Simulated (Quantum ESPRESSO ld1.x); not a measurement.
The numbers below are computed, except where a source is named.
All-electron atom: the mendelevium ion Md19+ in [Hg] 5f2.

Level of theory: Dirac Kohn-Sham, PBEsol, spin-unpolarised, spherical densities, point nucleus; open shells fill j = l - 1/2 first (ld1.x of Quantum ESPRESSO 7.5).

Energy parts (hartree):
| part | energy |
|---|---|
| total | -35734.05 |
| kinetic | 46757.07 |
| electron-nucleus | -93765.22 |
| Hartree | 11820.93 |
| exchange-correlation | -546.83 |

Orbitals (lengths in bohr, moments of r in powers of bohr):
[
 {"orbital": "1s1/2", "occ.": "2", "eigenvalue (hartree)": "-5388.28", "<1/r>": "148.1", "<r^2>": "0.0001978", "small-component weight": "1.60e-01"},
 {"orbital": "2s1/2", "occ.": "2", "eigenvalue (hartree)": "-1056.48", "<1/r>": "38.26", "<r^2>": "0.002869", "small-component weight": "3.84e-02"},
 {"orbital": "2p1/2", "occ.": "2", "eigenvalue (hartree)": "-1021.52", "<1/r>": "38.05", "<r^2>": "0.001933", "small-component weight": "3.85e-02"},
 {"orbital": "2p3/2", "occ.": "4", "eigenvalue (hartree)": "-794.905", "<1/r>": "25.41", "<r^2>": "0.003090", "small-component weight": "3.11e-02"},
 {"orbital": "3s1/2", "occ.": "2", "eigenvalue (hartree)": "-285.913", "<1/r>": "13.71", "<r^2>": "0.01868", "small-component weight": "1.33e-02"},
 {"orbital": "3p1/2", "occ.": "2", "eigenvalue (hartree)": "-270.165", "<1/r>": "13.57", "<r^2>": "0.01662", "small-component weight": "1.33e-02"},
 {"orbital": "3p3/2", "occ.": "4", "eigenvalue (hartree)": "-216.656", "<1/r>": "10.21", "<r^2>": "0.02264", "small-component weight": "1.11e-02"},
 {"orbital": "3d3/2", "occ.": "4", "eigenvalue (hartree)": "-192.949", "<1/r>": "10.11", "<r^2>": "0.01678", "small-component weight": "1.10e-02"},
 {"orbital": "3d5/2", "occ.": "6", "eigenvalue (hartree)": "-182.773", "<1/r>": "9.509", "<r^2>": "0.01835", "small-component weight": "1.05e-02"},
 {"orbital": "4s1/2", "occ.": "2", "eigenvalue (hartree)": "-87.8490", "<1/r>": "5.879", "<r^2>": "0.08482", "small-component weight": "5.04e-03"},
 {"orbital": "4p1/2", "occ.": "2", "eigenvalue (hartree)": "-80.5974", "<1/r>": "5.754", "<r^2>": "0.08365", "small-component weight": "4.93e-03"},
 {"orbital": "4p3/2", "occ.": "4", "eigenvalue (hartree)": "-65.9398", "<1/r>": "4.603", "<r^2>": "0.1090", "small-component weight": "4.09e-03"},
 {"orbital": "4d3/2", "occ.": "4", "eigenvalue (hartree)": "-54.8048", "<1/r>": "4.434", "<r^2>": "0.1056", "small-component weight": "3.87e-03"},
 {"orbital": "4d5/2", "occ.": "6", "eigenvalue (hartree)": "-52.2178", "<1/r>": "4.222", "<r^2>": "0.1132", "small-component weight": "3.68e-03"},
 {"orbital": "4f5/2", "occ.": "6", "eigenvalue (hartree)": "-37.5737", "<1/r>": "3.992", "<r^2>": "0.1012", "small-component weight": "3.34e-03"},
 {"orbital": "4f7/2", "occ.": "8", "eigenvalue (hartree)": "-36.8463", "<1/r>": "3.912", "<r^2>": "0.1046", "small-component weight": "3.26e-03"},
 {"orbital": "5s1/2", "occ.": "2", "eigenvalue (hartree)": "-31.6592", "<1/r>": "2.715", "<r^2>": "0.3350", "small-component weight": "1.82e-03"},
 {"orbital": "5p1/2", "occ.": "2", "eigenvalue (hartree)": "-28.6146", "<1/r>": "2.606", "<r^2>": "0.3533", "small-component weight": "1.72e-03"},
 {"orbital": "5p3/2", "occ.": "4", "eigenvalue (hartree)": "-24.5647", "<1/r>": "2.183", "<r^2>": "0.4489", "small-component weight": "1.43e-03"},
 {"orbital": "5d3/2", "occ.": "4", "eigenvalue (hartree)": "-20.0753", "<1/r>": "2.007", "<r^2>": "0.5091", "small-component weight": "1.25e-03"},
 {"orbital": "5d5/2", "occ.": "6", "eigenvalue (hartree)": "-19.4265", "<1/r>": "1.930", "<r^2>": "0.5401", "small-component weight": "1.19e-03"},
 {"orbital": "5f5/2", "occ.": "2", "eigenvalue (hartree)": "-14.0898", "<1/r>": "1.652", "<r^2>": "0.6888", "small-component weight": "9.12e-04"},
 {"orbital": "5f7/2", "occ.": "0", "eigenvalue (hartree)": "-13.9444", "<1/r>": "1.628", "<r^2>": "0.7055", "small-component weight": "8.94e-04"},
 {"orbital": "6s1/2", "occ.": "2", "eigenvalue (hartree)": "-14.9878", "<1/r>": "1.391", "<r^2>": "1.142", "small-component weight": "7.12e-04"}
]

The highest occupied level is 5f5/2 at -383.40 eV. Summed over all electrons, <r^2> = 15.79 bohr^2, which gives a Langevin (diamagnetic) susceptibility term of -12.5 x 10^-6 cm^3/mol. For comparison, the ionisation energy in NIST's Atomic Spectra Database is 412 eV (theoretical). In exact Kohn-Sham theory the highest level is minus the ionisation energy, but local and semilocal functionals leave it too shallow, through self-interaction and a potential that decays too fast; potentials with the right tail come closer. The density falls to 0.001 e/bohr^3 at r = 1.97 bohr.

Beside tabulated values, note that spin-unpolarised runs miss the spin-polarisation part of the exchange energy of open shells.

Time and hardware: the run behind this took 2 s of wall time on one thread (processor not recorded).
